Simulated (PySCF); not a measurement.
Work out the structure from these simulated measurements.

Formula: C7H6O2.

| Item | Value |
| --- | --- |
| NMR, other nuclei | isotropic shieldings of nuclei other than C and H, by class: -81 (1 O), 135 (1 O) ppm [GIAO PBE0/pcSseg-1] |
| Polarisability | 91.2 au [PBE0/def2-SVPD] |
| Rotational structure | rotational constants A, B, C: 2.948, 1.515, 1.001 GHz [GFN2-xTB] |
| UV, strongest line | among the 6 lowest singlet transitions: S6 at 5.98 eV (207 nm, f = 0.321) [TDDFT PBE0/def2-SVPD] |
| 1H NMR | chemical shifts (computed TMS as zero) by class: 8.06 (1 H), 7.55 (1 H), 6.83 (1 H), 6.62 (1 H), 6.61 (1 H), 6.03 (1 H) ppm [GIAO PBE0/pcSseg-1] |
| 13C NMR | chemical shifts (computed TMS as zero) by class: 168.1 (1 C), 157.7 (1 C), 154.4 (1 C), 142.5 (1 C), 139.5 (1 C), 137.5 (1 C), 128.6 (1 C) ppm [GIAO PBE0/pcSseg-1] |
| Triplet | lowest triplet excitation (Tamm–Dancoff): 2.11 eV [TDA PBE0/def2-SVPD] |
| UV, first state | lowest singlet excitation: 3.30 eV (376 nm, f = 0.044) [TDDFT PBE0/def2-SVPD] |
| Dipole | 2.83 D [PBE0/def2-SVPD] |

The electronic properties come from PySCF, for the isolated species, density fitting. Levels stand in brackets. One conformer (not necessarily the lowest) at the GFN2-xTB geometry, without solvent, vibrations or thermal averaging. NMR classes are plain means over equivalent atoms (diastereotopic ones count apart unless rotation or inversion swaps them), as if these changed places fast.

Task: Propose a structure and show how it fits.

Result: Numbering: `[CH2:1]=[C:2]1[CH:3]=[CH:4][CH:5]=[C:6]1[C:7](=[O:8])[OH:9]`. Its formula, C7H6O2, gives 5 degrees of unsaturation: 1 ring and 4 π bonds in the structure found. 7 carbons fall into 7 classes; from least to most shielded: carboxylic acid carbon [C7] (168.1 ppm), alkene CH carbon [C5] (157.7 ppm), fully substituted alkene carbon [C2] (154.4 ppm), terminal =CH2 carbon [C1] (142.5 ppm), alkene CH carbon [C3] (139.5 ppm), alkene CH carbon [C4] (137.5 ppm), fully substituted alkene carbon [C6] (128.6 ppm). Hydrogen classes from least to most shielded: 1 H on an alkene CH carbon, C5 (8.06 ppm), 1 H on a terminal =CH2 carbon, C1 (7.55 ppm), 1 H on an alkene CH carbon, C4 (6.83 ppm), 1 H on an alkene CH carbon, C3 (6.62 ppm), 1 H on a terminal =CH2 carbon, C1 (6.61 ppm), 1 H on an acid hydroxyl oxygen, O9 (6.03 ppm). The other shieldings belong to: -81 ppm, acid carbonyl oxygen [O8]; 135 ppm, acid hydroxyl oxygen [O9]. S1 is mainly HOMO→LUMO (weight 0.98); the largest Löwdin shares of the orbital it empties are 0.25 on a fully substituted alkene carbon, 0.24 on an alkene CH carbon, 0.15 on an alkene CH carbon and 0.13 on an alkene CH carbon, of the orbital it fills 0.25 on the terminal =CH2 carbon, 0.17 on an alkene CH carbon, 0.12 on an alkene CH carbon and 0.10 on an alkene CH carbon. The optimised geometry has point group Cs and is an asymmetric top. Structure: `C=C1C=CC=C1C(=O)O`. Computed isomers that give other values at the same levels: `O=C(O)c1ccccc1` (13C chemical shifts (computed TMS as zero) by class: 171.0 (1 C), 139.5 (1 C), 137.5 (2 C), 133.7 (2 C), 132.9 (1 C) ppm); `C#CC1=CC[C@H]1OC=O` (13C chemical shifts (computed TMS as zero) by class: 164.4 (1 C), 154.4 (1 C), 138.3 (1 C), 93.1 (1 C), 80.4 (1 C), 70.9 (1 C), 39.9 (1 C) ppm); `C=C=C=C(C=C)C(=O)O` (13C chemical shifts (computed TMS as zero) by class: 196.3 (1 C), 177.9 (1 C), 168.5 (1 C), 139.8 (1 C), 132.1 (1 C), 115.7 (1 C), 111.3 (1 C) ppm). The assignments are read from this structure; whether some other isomer fits the data as well wasn't checked.

Conformer computed: `[CH2:1]=[C:2]1[CH:3]=[CH:4][CH:5]=[C:6]1[C:7](=[O:8])[OH:9]`: C5–C6–C7–O8 0°, H–O9–C7–C6 180°.

Wall-clock times with 15 atoms in the input: PBE0/pcSseg-1 NMR shielding (4 runs), 20 to 48 s each; TDDFT PBE0/def2-SVPD, 63 s. They ran on one thread of Arm Neoverse N1 or Intel Xeon at 2.7 GHz (where recorded). The times give a sense of scale, and aren't a controlled comparison. Some hosts were shared with other jobs, which can slow a run.
